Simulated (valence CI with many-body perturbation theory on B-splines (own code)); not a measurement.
# Basis-set convergence for Th XXVII

Calculated by valence CI with perturbative core correlation (CI+MBPT): four valence electrons over a frozen Dirac-Fock core [Kr] 4d10 4f14, a basis of 9 s, 9 p, 8 d, 6 f, 3 g, 1 h functions for each j, with the one-electron correlation potential Σ1 (screened to all orders), the two-electron term Σ2, the three-electron term Σ3, Breit, model QED; selected single and double excitations, second order for the rest, scaled by the run's own slope (own B-spline code, finite nucleus).

The last digits are not significant, and no measured levels were compared; by estimate large intervals hold to a few tenths of a per cent, small ones and those within an open d or f shell to about a per cent. The list stops below the first excitations out of the core.

The reference run has the lowest level (5s^2 5p1/2^2) J=0 and an ionisation energy of 816.481 eV. Its largest variational space holds 12259 state functions.

Levels are named by their leading jj configuration (3d3/2^4 stands for four electrons in 3d with j = 3/2), which in mixed levels can hold well under half, so a name can repeat and another be missing.

Changed runs:
A. basis 6 s, 6 p, 5 d, 3 f, 1 g
B. basis 5 s, 5 p, 4 d, 2 f

Excitation energies of the reference run in cm⁻¹, and shifts in cm⁻¹:

| Level | Reference | A | B |
| --- | --- | --- | --- |
| (5s^2 5p1/2 5p3/2) J=1 | 455171 | -126 | -339 |
| (5s^2 5p1/2 5p3/2) J=2 | 475186 | -40 | -4.3 |
| (5s^2 5p3/2^2) J=2 | 946155 | -127 | -226 |
| (5s 5p1/2^2 5p3/2) J=2 | 952764 | -160 | -314 |
| (5s^2 5p3/2^2) J=0 | 989696 | -10 | +177 |
| (5s 5p1/2^2 5p3/2) J=1 | 1018570 | -21 | +128 |
| Ionisation energy (eV) | 816.481 | -0.043 | -0.116 |

Timing: 3 timed runs behind this needed 71 to 96 s of wall time each, on one thread of Arm Neoverse V1. The hosts were shared with other jobs, which can slow a run.
